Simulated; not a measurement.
Consider the ligand exchange at a B–N bond: `NB1BC1` + `[SiH3]S` → `[SiH3]SB1BC1` + NH₃.

Computed with an electronic-structure code on PBE0-D4/def2-TZVP structures; ΔE is electronic, products minus reactants. CCSD(T)/CBS is the MP2 limit (def2-TZVPP, def2-QZVPP) plus CCSD(T) − MP2 in def2-TZVPP, frozen cores. This one scheme is used for every species. Functionals use def2-TZVPP. Each species was taken in one conformer, which may not be the lowest.

CCSD(T)/CBS gives +7.5 kcal/mol.

Problem. Another level gave +9.8 kcal/mol. Which?
A. CAM-B3LYP-D4/def2-TZVPP
B. r2SCAN-D4/def2-TZVPP
C. CAM-B3LYP/def2-TZVPP
D. B2PLYP/def2-TZVPP

Solution. D. B2PLYP 9.8, r2SCAN-D4 7.9, CAM-B3LYP-D4 11.1, CAM-B3LYP 12.5 kcal/mol.

Largest T1 diagnostic among the species: 0.014.

At CCSD(T), def2-SVP lies +3.5 kcal/mol from the extrapolated value and def2-TZVPP +0.5 kcal/mol. The D4 term adds −2.3 kcal/mol with B3LYP and −1.3 kcal/mol with PBE0; it sums over pairs of atoms, weighted by their polarisabilities, and B3LYP, whose exchange is more repulsive, gets the larger term. Leaving LDA and LC-ωPBE aside and taking each functional with its dispersion term where it has one, the values, not all of them listed here, spread over 4.8 kcal/mol, from revPBE-D4 to CAM-B3LYP-D4. LDA lies +0.8 kcal/mol from PBE without D4.

B3LYP here is the variant with VWN-RPA as its local correlation; programs differ in this.

CCSD(T)/CBS has its own doubt, a few kJ/mol and more with outer-core shells, so smaller differences from it don't rank the levels.

Wall-clock times of runs on species here (4 to 11 atoms): revPBE-D4/def2-TZVPP single point (4 runs), 0.56 to 2 s each on 2 to 4 threads; LC-wPBE/def2-TZVPP single point (3 runs), 0.75 to 2.8 s each on 2 to 4 threads; CCSD(T)/def2-QZVPP single point, 10 s on 2 threads; PBE0-D4/def2-TZVP vibrational analysis (4 runs), 7.5 s to 2.1 min each on 2 to 4 threads. They ran on AMD EPYC 7R13 or Arm Neoverse V1 (where recorded). Some hosts were shared, and the program was a development build.
